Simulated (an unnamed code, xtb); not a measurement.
One start relaxed at several levels (xtb for GFN2-xTB, else the unnamed code in def2-TZVP; the unnamed code runs restricted): [B3H4O3]+ (intended: SMILES B1OB[OH+]BO1), all coordinates scaled by 0.88.

```xyz
10

B     -1.0082    -0.6668     0.7333
O      0.1462    -1.0125     0.7804
B      1.0200    -0.5128     0.2219
O      0.7188     0.4783    -0.5167
B     -0.4934     0.8622    -0.6081
O     -1.2582     0.2750     0.0217
H     -1.7383    -1.1567     1.2570
H      1.9997    -0.8091     0.2776
H      1.3313     0.8997    -0.9331
H     -0.7180     1.6427    -1.2339
```
Charge +1, spin multiplicity 1.

Bonds are judged by distance (1.2 times the sum of covalent radii, 1.32 for bridging hydrogen, 1.5 where pieces are held stiffly; atoms across a flat four-ring of two O, N, S or halogen bridges, and doubly bridged s-block atoms, are not joined).

| level | first stationary point | lowering from it (kcal/mol) | final structure | point group | B–O bonds (Å) | B–H bonds (Å) | O–H bonds (Å) | lowest mode (cm⁻¹) | rough cost (core-s, shared machine) |
|---|---|---|---|---|---|---|---|---|---|
| GFN2-xTB | minimum | 0.0 | same bonds | C2v | 1.309 to 1.446 | 1.163 to 1.166 | 0.968 | 175 | - |
| PBE | minimum | 0.0 | same bonds | C2v | 1.333 to 1.488 | 1.185 to 1.187 | 0.983 | 158 | 300 |
| PBE0 | minimum | 0.0 | same bonds | C2v | 1.323 to 1.473 | 1.179 to 1.180 | 0.972 | 169 | 400 |
